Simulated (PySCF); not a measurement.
How methods differ on the ionisation energy of Fm⁸⁰⁺

Fm⁸⁰⁺ [Ar] 3d2 (3F) → Fm⁸¹⁺ [Ar] 3d1 (2D), as a difference of total energies. All numbers are calculated (PySCF 2.14, the non-relativistic Hamiltonian (point nucleus), in an uncontracted even-tempered set (16 s from 30 bohr⁻², ratio 2.5; 10 p from 38 bohr⁻², ratio 2.5; 7 d from 38 bohr⁻², ratio 2.5; 4 f from 130 bohr⁻², ratio 2.7; 3 g from 200 bohr⁻², ratio 2.7)). Correlated levels: outer shells: [Ne] frozen; virtual orbitals above 40 to 60 times the deepest correlated orbital energy dropped. The calculations carry no spin-orbit coupling.

| method | ionisation energy (eV) |
| --- | --- |
| UHF | 10781.0 |
| LDA | 10776.9 |
| PBE | 10779.2 |
| PBE0 | 10780.0 |
| r2SCAN | 10783.3 |
| BP86 | 10780.1 |
| M06-L | 10783.2 |
| MP2 (outer shells) | 10778.9 |
| SCS-MP2 (outer shells) | 10778.9 |

**Question.** How much does correlation contribute at MP2 (outer shells)?

**Answer.** 10778.9 − (10781.0) = -2.1 eV, measured against UHF.

Spin-orbit coupling is strong in these open shells (close to jj coupling). The scalar numbers leave it out and a first-order estimate fails, so it can dominate the gap to the real levels.

All relativistic terms are absent from these numbers, so their closeness to the reference says little about the methods.

For comparison: 11080 ± 150 eV (theoretical estimate listed by NIST; NIST Atomic Spectra Database, ionization energies).
